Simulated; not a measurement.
Values are calculated unless marked as measured or tabulated.
Cm57+, configuration [Kr] 4d3.

Level of theory: Dirac Kohn-Sham, BLYP, spin-unpolarised, spherical densities, finite nucleus; open shells fill j = l - 1/2 first; Fermi nuclear charge, rms radius 5.8153 fm (a radial shooting solver on a logarithmic mesh with Libxc functionals).

Energy parts (Ry):
| part | energy |
|---|---|
| total | -57610.2625 |
| kinetic | 73413.8077 |
| electron-nucleus | -140933.5200 |
| Hartree | 10687.5579 |
| exchange-correlation | -778.1081 |

Orbitals (lengths in bohr, moments of r in powers of bohr; <r^-3> diverges for s and p1/2; r(max) is where P^2 peaks):
orbital,occ.,eigenvalue (Ry),<r^-3>,<r^2>,r(max),<r^4>,small-component weight
1s1/2,2,-9669.146,-,0.0002319,0.007512,1.560e-07,1.41e-01
2s1/2,2,-2024.909,-,0.003385,0.04545,0.00002061,3.35e-02
2p1/2,2,-1966.121,-,0.002305,0.03200,0.00001159,3.37e-02
2p3/2,4,-1617.344,41370,0.003460,0.04146,0.00002353,2.80e-02
3s1/2,2,-684.1220,-,0.02145,0.1279,0.0006953,1.18e-02
3p1/2,2,-657.6206,-,0.01912,0.1179,0.0005803,1.18e-02
3p3/2,4,-574.0123,10820,0.02476,0.1361,0.0009485,1.02e-02
3d3/2,4,-533.0422,1933,0.01837,0.1042,0.0005829,1.00e-02
3d5/2,6,-516.3318,1453,0.01984,0.1089,0.0006682,9.62e-03
4s1/2,2,-319.4766,-,0.08550,0.2720,0.01020,5.22e-03
4p1/2,2,-307.5455,-,0.08297,0.2660,0.009784,5.15e-03
4p3/2,4,-279.7544,3749,0.1001,0.2950,0.01410,4.61e-03
4d3/2,3,-261.6503,670.6,0.09228,0.2775,0.01245,4.44e-03
4d5/2,0,-256.0596,495.6,0.09686,0.2850,0.01365,4.31e-03
5s1/2,0,-184.1429,-,0.2506,0.4865,0.08431,2.80e-03
5p1/2,0,-178.3450,-,0.2509,0.4859,0.08534,2.76e-03
5p3/2,0,-166.3059,1654,0.2913,0.5265,0.1143,2.52e-03

The highest occupied level is 4d3/2 at -3559.9 eV. For comparison, the ionisation energy in NIST's Atomic Spectra Database is 3593 eV (theoretical). In exact Kohn-Sham theory the highest level is minus the ionisation energy, but local and semilocal functionals leave it too shallow, through self-interaction and a potential that decays too fast; potentials with the right tail come closer. The density falls to 0.001 e/bohr^3 at r = 0.79 bohr.

Beside tabulated values, note that spin-unpolarised runs miss the spin-polarisation part of the exchange energy of open shells.

Time and hardware: the calculation behind this needed 0.1 s of wall time on one thread (processor not recorded).
